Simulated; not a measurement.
Spin states of NbC, started linear. Each multiplicity (2, 4, 6) was relaxed separately from this start (or a copy with other small noise):

```xyz
2

Nb     0.0329     0.0352    -1.2115
C     -0.0329    -0.0352     1.2115
```

Charge 0. Energies are electronic, without zero-point terms. Only these multiplicities were tried. The multiplicity alone is fixed; the spatial state is the one that the search reached.

Results with B3LYP (VWN5)/def2-TZVP with def2 ECPs (unrestricted):

| state | ΔE (kcal/mol) | <S²> | point group | bonding | Hessian |
|---|---|---|---|---|---|
| doublet | 0.0 | 1.17 | C∞v | same bonds | minimum |
| quartet | 4.7 | 3.77 | C∞v | same bonds | minimum |
| sextet | 31.4 | 8.76 | C∞v | same bonds | minimum |

- doublet: Distances (Å): Nb1–C2 1.700.
- quartet: Distances (Å): Nb1–C2 1.756.
- sextet: Distances (Å): Nb1–C2 1.967.

Spin–orbit coupling is left out, which matters for heavy atoms.
doublet: <S²> is 1.17 against 0.75 for a pure state, so the energy is that of a mixture of spin states.
